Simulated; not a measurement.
Values are calculated unless marked as measured or tabulated.
Species: Ru2+. Configuration: [Ar] 3d10 4s2 4p5 4d7 (not the ground configuration). Level of theory: scalar-relativistic Kohn-Sham, exchange-only PBE, spin-polarised, spherical densities, finite nucleus; open shells are filled with parallel spins first (spin-orbit coupling, left out, can overturn this in heavy ions); Fermi nuclear charge, rms radius 4.4809 fm (a radial shooting solver on a logarithmic mesh with Libxc functionals).

Unscreened Slater integrals over Kohn-Sham orbitals (eV). They are taken over the spin-up orbitals.

| integral | value |
|---|---|
| F0(4d,4d) | 16.565 |
| F2(4d,4d) | 8.2670 |
| F4(4d,4d) | 5.3966 |
| F0(4d,4p) | 18.736 |
| F2(4d,4p) | 9.1692 |
| G1(4d,4p) | 11.452 |
| G3(4d,4p) | 6.9890 |
| F0(4d,4s) | 19.339 |
| G2(4d,4s) | 8.3030 |
| F0(4p,4p) | 21.998 |
| F2(4p,4p) | 11.563 |
| F0(4p,4s) | 22.995 |
| G1(4p,4s) | 15.607 |
| F0(4s,4s) | 24.158 |

Derived for the open shells (J is the average intra-shell exchange parameter used in DFT+U). 4p: J = F2/5 = 2.313 eV. 4d: Racah B = F2/49 - 5 F4/441 = 0.1075 eV, C = 35 F4/441 = 0.4283 eV, C/B = 3.98, F4/F2 = 0.653, J = (F2 + F4)/14 = 0.9760 eV.

The calculation behind this took 0.25 s of wall time on one thread (processor not recorded).
